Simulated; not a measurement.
Reactions of CH6B2O2 (`BOC(B)O`).

Computed with an electronic-structure code on PBE0-D4/def2-TZVP structures; ΔE is electronic, products minus reactants. CCSD(T)/CBS is the MP2 limit (def2-TZVPP, def2-QZVPP) plus CCSD(T) − MP2 in def2-TZVPP, frozen cores. This one scheme is used for every species. One conformer a species, not always the lowest. Close contacts that the SMILES don't draw, and that count in the energies: B···O 1.72 Å in `BOC(B)O`; O···B 1.65 Å in `BC(O)OC`; O···B 1.66 Å in `BC(O)O`; O···B 1.68 Å in `BCO`.

Q: Order these by ΔE at CCSD(T)/CBS, lowest first. (Best estimate.)
A. `BOC(B)O` + `[OH][AlH][CH2]S` → `B[O][AlH][CH2]S` + `BC(O)O`
B. `BOC(B)O` + `C=C(N)OC` → `BOC(=C)N` + `BC(O)OC`
C. `BOC(B)O` + `CO[SiH](N)[SiH3]` → `BO[SiH](N)[SiH3]` + `BC(O)OC`
D. `BOC(B)O` + `OCO[SiH3]` → `BOCO[SiH3]` + `BC(O)O`
E. `BOC(B)O` + `C=CN[SiH3]` → `BN([SiH3])C=C` + `BOCO`
F. `BOC(B)O` + H₂ → `BCO` + `BO`

A: E (-166.3 kJ/mol), F (-96.1 kJ/mol), C (-35.7 kJ/mol), D (-26.5 kJ/mol), A (-17.9 kJ/mol), B (-7.3 kJ/mol).

Largest T1 diagnostic: 0.014, for `BOC(=C)N`.

Wall-clock times of runs on species here: PBE0-D4/def2-TZVP vibrational analysis (13 runs), 0.15 s to 3.6 min each. They ran on 2 to 4 threads of various AMD EPYC, Arm Neoverse and Intel Xeon processors (where recorded), plus one NVIDIA H100 GPU for 2 of the runs. Some shared hosts and GPUs; development build.
